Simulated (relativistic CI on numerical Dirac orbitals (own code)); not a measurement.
Inner-shell lines of Rg CVII

Computed by Dirac-Coulomb-Breit CI, orbitals from a KLI potential per configuration, model QED, valence Slater integrals scaled by 0.85 (own radial code, finite nucleus).

CI space: 1s2 2s2 2p, 1s 2s2 2p2, 1s 2s2 2p 3p, 1s2 2s 2p2, 1s 2s 2p3, 1s 2s 2p2 3p. Levels of other configurations are missing.

The table holds the strongest lines. The upper levels have an inner-shell vacancy. Auger decay, open to those above the ionisation limit, is not computed, and radiative decays to configurations outside the model are missing too. Absolute energies can be off by a few tenths of a per cent, and at this charge the scaling can make term splittings too narrow, so close lines can change order. LS names give the leading component, which can be well under half, for lower levels too. Brackets number the levels in order of energy.

| λ (Å) | Upper | Lower | A (s⁻¹) | gA (s⁻¹) |
| --- | --- | --- | --- | --- |
| 0.0823478 | 1s 2s 2p3 4P°_5/2 [15] | 1s2 2s 2p2 2D_5/2 [5] | 4.50e+16 | 2.70e+17 |
| 0.0823357 | 1s 2s 2p3 4P°_5/2 [15] | 1s2 2s 2p2 4P_3/2 [4] | 5.12e+16 | 3.07e+17 |
| 0.0823316 | 1s 2s2 2p2 4P_1/2 [11] | 1s2 2s2 2p 2P°_1/2 [1] | 9.83e+16 | 1.97e+17 |
| 0.0822666 | 1s 2s2 2p2 2D_5/2 [12] | 1s2 2s2 2p 2P°_3/2 [3] | 6.50e+16 | 3.90e+17 |
| 0.0822651 | 1s 2s 2p3 4D°_7/2 [20] | 1s2 2s 2p2 4P_5/2 [8] | 6.43e+16 | 5.15e+17 |
| 0.0822472 | 1s 2s2 2p2 4P_3/2 [13] | 1s2 2s2 2p 2P°_3/2 [3] | 6.50e+16 | 2.60e+17 |
| 0.0822268 | 1s 2s 2p3 6S°_5/2 [22] | 1s2 2s 2p2 4P_5/2 [8] | 5.15e+16 | 3.09e+17 |
| 0.0768037 | 1s 2s 2p3 2P°_3/2 [17] | 1s2 2s 2p2 4P_1/2 [2] | 6.92e+16 | 2.77e+17 |
| 0.0767179 | 1s 2s 2p3 4D°_7/2 [20] | 1s2 2s 2p2 2D_5/2 [5] | 2.44e+16 | 1.95e+17 |
| 0.0766845 | 1s 2s 2p3 6S°_5/2 [22] | 1s2 2s 2p2 2D_5/2 [5] | 4.55e+16 | 2.73e+17 |
| 0.0766247 | 1s 2s 2p3 4S°_3/2 [24] | 1s2 2s 2p2 4P_3/2 [4] | 7.99e+16 | 3.20e+17 |
| 0.0766244 | 1s 2s 2p3 2D°_3/2 [29] | 1s2 2s 2p2 2D_3/2 [6] | 8.50e+16 | 3.40e+17 |
| 0.0766171 | 1s 2s 2p3 4P°_3/2 [26] | 1s2 2s 2p2 2D_5/2 [5] | 5.45e+16 | 2.18e+17 |
| 0.0766053 | 1s 2s 2p3 4D°_5/2 [27] | 1s2 2s 2p2 2D_5/2 [5] | 4.25e+16 | 2.55e+17 |
| 0.0765753 | 1s 2s2 2p2 2D_3/2 [16] | 1s2 2s2 2p 2P°_1/2 [1] | 4.79e+16 | 1.91e+17 |
| 0.0764911 | 1s 2s 2p3 2D°_5/2 [31] | 1s2 2s 2p2 2D_3/2 [6] | 3.36e+16 | 2.01e+17 |
| 0.0764846 | 1s 2s2 2p2 2P_3/2 [23] | 1s2 2s2 2p 2P°_3/2 [3] | 1.43e+17 | 5.72e+17 |
| 0.0764725 | 1s 2s 2p3 4P°_5/2 [40] | 1s2 2s 2p2 4P_5/2 [8] | 6.76e+16 | 4.05e+17 |
| 0.0764281 | 1s 2s 2p3 2D°_5/2 [31] | 1s2 2s 2p2 2D_5/2 [5] | 3.39e+16 | 2.03e+17 |
| 0.0764121 | 1s 2s 2p3 2P°_3/2 [42] | 1s2 2s 2p2 4P_5/2 [8] | 1.03e+17 | 4.13e+17 |

Cost: the calculation behind this took 0.7 s (wall time) on one thread (processor not recorded).
